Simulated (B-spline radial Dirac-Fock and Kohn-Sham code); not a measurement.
**Subshell photoionisation cross sections of Es³⁺ against photon energy**

System: einsteinium as Es³⁺ in the configuration [Rn] 5f9 7p1 (not the ground configuration).

The computed values come from a B-spline atomic structure program: independent-particle photoionisation in a Dirac-Hartree-Slater potential with a Latter tail, all multipoles, thresholds from Dirac-Fock ΔSCF. Values are in kb per electron; a dash marks an energy below the computed threshold.

```
hν (eV)     3d3/2     4f7/2     5p1/2     5f7/2     7p3/2
     56         –         –         –      1470      44.7
     60         –         –         –      1740      39.6
     80         –         –         –      2200      22.2
    299         –         –         –      17.2      2.67
    400         –         –         –      34.3      1.82
    553         –         –      16.3      35.2      1.18
    600         –      11.2      13.5      33.2      1.06
 1253.6         –       106      5.36      10.3     0.371
   5870      18.8     0.905     0.812     0.117    0.0253
  15000      1.11    0.0230     0.152   0.00325   0.00337
  19400     0.477   0.00778    0.0900   0.00112   0.00182
  34300    0.0671  0.000646    0.0255  9.55e-05  0.000426
  70800   0.00494  2.45e-05   0.00436  3.69e-06  5.69e-05
 100000   0.00140  5.15e-06   0.00179  7.81e-07  2.07e-05
 132000  0.000507  1.49e-06  0.000863  2.27e-07  9.08e-06
 150000  0.000319  8.48e-07  0.000616  1.29e-07  6.20e-06
```

At 150000 eV the multipoles beyond E1 give 63.8 % of 3d3/2, 80.0 % of 4f7/2, 35.7 % of 5p1/2, 80.0 % of 5f7/2, 42.5 % of 7p3/2.
